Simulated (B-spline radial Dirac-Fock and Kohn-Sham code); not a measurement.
# Auger decay of the L3 hole in Am

System: neutral americium, configuration [Rn] 5f9 (an excited configuration).

Method: independent-particle radiative and Coulomb Auger rates from relativistic LDA hole-state orbitals, with Dirac-Fock energies. Computed with a B-spline atomic structure program. Kinetic energies are configuration averages from the vacuum level; the two-hole energies are estimated from single-hole states.

| transition | kinetic energy (eV) | width (meV) | share (%) |
| --- | --- | --- | --- |
| L3-M1M3 | 7603.2 | 147 | 3.1 |
| L3-M2M3 | 7980.3 | 253 | 5.3 |
| L3-M3M3 | 9025.4 | 278 | 5.8 |
| L3-M3M4 | 9627.9 | 316 | 6.7 |
| L3-M3M5 | 9839.8 | 396 | 8.4 |
| L3-M4M5 | 10430.9 | 848 | 17.9 |
| L3-M5M5 | 10639.8 | 526 | 11.1 |
| L3-M4N5 | 13545.7 | 138 | 2.9 |
| L3-M5N4 | 13698.7 | 168 | 3.5 |
| L3-M5N5 | 13752.0 | 197 | 4.2 |

The listed channels hold 69 % of the non-radiative rate. Summed by principal shells, of 4.75 eV in all: LMM 62.8 %, LMN 27.5 %, LMO 5.3 %, LNN 2.8 %, LNO 1.1 %, LMP 0.3 %.
